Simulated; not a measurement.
`O=C=[N][Al]([Cl])[Cl]` + `BO` → `B[O][Al]([Cl])[Cl]` + `N=C=O`  (ligand exchange at the Al–N bond)

Isolated molecules relaxed with PBE0-D4/def2-TZVP; ΔE leaves out vibrations. CCSD(T)/CBS adds triple-zeta CCSD(T) − MP2 to the extrapolated MP2 energy (def2 sets, frozen cores). This one scheme is used for every species. Functionals use def2-TZVPP. B3LYP here is the variant with VWN-RPA as its local correlation; programs differ in this. HSE06 is defined as in plane-wave codes. Each species was taken in one conformer, which may not be the lowest.

(1) Is it downhill or uphill in electronic energy at CCSD(T)/CBS, and by how much? (An estimate is asked.)

(2) What do these levels give: PBE-D4, revPBE-D4, r2SCAN-D4, r2SCANh-D4, ωB97X-V, PBE0, B3LYP, r2SCANh, HSE06, CAM-B3LYP, LC-ωPBE, CCSD/def2-TZVPP? (An estimate is asked.)

Largest T1 diagnostic among the species: 0.018.

Results:

(1) The program gave: Uphill: ΔE = +2.4 kcal/mol.

(2) The program gave: PBE-D4 2.7, revPBE-D4 3.0, r2SCAN-D4 2.1, r2SCANh-D4 2.3, ωB97X-V 2.6, PBE0 3.1, B3LYP 1.9, r2SCANh 2.3, HSE06 3.1, CAM-B3LYP 1.9, LC-ωPBE 2.8, CCSD/def2-TZVPP 2.7 kcal/mol.

Leaving LDA and LC-ωPBE aside and taking each functional with its dispersion term where it has one, the values, not all of them listed here, spread over 1.6 kcal/mol, from BLYP-D4 to PBE-QIDH. From BLYP to BHLYP (50 % exact exchange), in def2-TZVPP and without D4, ΔE moves by +0.8 kcal/mol.

Wall times of runs on species here (4 to 7 atoms): BLYP-D4/def2-TZVPP single point (4 runs), 0.65 to 2.9 s each; PBE0-D4/def2-TZVPP single point (4 runs), 0.65 to 4.6 s each; wB97X-V/def2-TZVPP single point (4 runs), 2.3 to 12 s each; PBE0-D4/def2-TZVP vibrational analysis (4 runs), 13 s to 2.4 min each. They ran on 2 to 4 threads of Arm Neoverse V1 or Arm Neoverse V2 (where recorded). Some hosts were shared with other jobs. The program was a development build.
